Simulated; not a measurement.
System: H4BGeO, charge 0, doublet. H4BGeO (SMILES O[B][GeH3], doublet).
B3LYP-D3(BJ)/def2-TZVP minimum from the program:
```
Ge
H 1 1.5386
H 1 1.5386 2 108.06
H 1 1.5534 2 107.97 3 116.54
B 1 2.0817 2 109.23 3 -118.73
O 5 1.3280 1 130.41 2 -121.00
H 6 0.9700 5 118.34 1 0.00
```
Charge 0, spin multiplicity 2.

Total energies in aug-cc-pVDZ, 17 correlated electrons, 16 frozen orbitals. Open shells are spin-unrestricted; no spin-orbit coupling. Correlated methods leave the cores frozen (noble-gas shells, and filled d and f shells in the p block). No relativity.

| method | program | energy (Eh) | minus CCSDT(Q) (mEh) |
|---|---|---|---|
| HF | unnamed code | -2177.19712 | 418.60 |
| MP2 | unnamed code | -2177.56347 | 52.24 |
| CCSD | unnamed code | -2177.60146 | 14.26 |
| CCSD(T) | unnamed code | -2177.61364 | 2.08 |
| CCSDT(Q) | unnamed code | -2177.61572 | 0.00 |

Rough core times of the program's runs on a shared machine: CCSD(T) 30 s, CCSDT(Q) 70 min.
